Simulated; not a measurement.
Results at the PBE0-D4/def2-TZVP geometry: size of the dipole moment (ωB97M-V/def2-TZVPP) 1.90 D; HOMO energy (ωB97M-V/def2-TZVPP) -9.19 eV; HOMO–LUMO gap (B3LYP/def2-TZVPP) 4.74 eV.

Each molecule was computed in one conformer, which needn't be the lowest.

Which molecule gave them?
A. `C[CH]1[NH][AlH]1`
B. `CCB[SeH]`
C. `C[SiH](O)[GaH2]`
D. `C[C@H](F)[Si@H](F)Cl`

C. The others give `C[CH]1[NH][AlH]1`: 0.81, -8.53, 5.18; `CCB[SeH]`: 1.18, -9.72, 6.17; `C[C@H](F)[Si@H](F)Cl`: 1.66, -10.85, 8.30.

B3LYP here is the variant with VWN-RPA as its local correlation; programs differ in this.

Wall-clock times of runs on species here: PBE0-D4/def2-TZVP vibrational analysis (2 runs), 91 s to 4.6 min each. They ran on 2 threads of Arm Neoverse V1 or Intel Xeon Platinum 8581C. Shared hosts; development build.
